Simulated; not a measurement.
Series: Si29H36 with surface Si-H replaced by Si-NH2. All species are isolated molecules in the gas phase. Each species was relaxed from one start; no search for lower structures was made at this level. All members: neutral, multiplicity 1. Level: PBE-D3(BJ)/def2-SVP.  The removal energy is E(N − 1 electrons) − E(N electrons) at the parent's geometry; ε(HOMO) is measured against the vacuum level.

| species | −ε(HOMO) (eV) | vertical ionisation energy (Delta-SCF) (eV) |
|---|---|---|
| Si29H27(NH2)9 nanodot, groups spread as far apart as possible | 4.95 | 6.38 |
| Si29H30(NH2)6 nanodot, groups spread as far apart as possible | 5.11 | withheld |
| Si29H32(NH2)4 nanodot, groups spread as far apart as possible | 5.44 | 6.77 |
| Si29H34(NH2)2 nanodot, groups spread as far apart as possible | 5.52 | 7.00 |
| Si29H35(NH2)1 nanodot, groups spread as far apart as possible | 5.64 | 7.27 |
| Si29H36 nanodot | 6.21 | 7.55 |

Q: Fit vertical ionisation energy (Delta-SCF) = a + b·x to the 5 complete rows by least squares, with x = −ε(HOMO) in eV. Give a, b and the rms residual, and predict the withheld value.

A: Means of the 5 rows: x̄ = 5.552, ȳ = 6.994 eV. Σ(x − x̄)² = 0.81668 and Σ(x − x̄)(y − ȳ) = 0.78466, so b = 0.961 and a = ȳ − b·x̄ = 1.659 eV. The rms residual is 0.108 eV. At x = 5.11 the line gives 6.57 eV. The run for Si29H30(NH2)6 nanodot, groups spread as far apart as possible gave 6.55 eV, so the line is off by 0.02 eV, within twice the rms residual.

Codes: unnamed code.
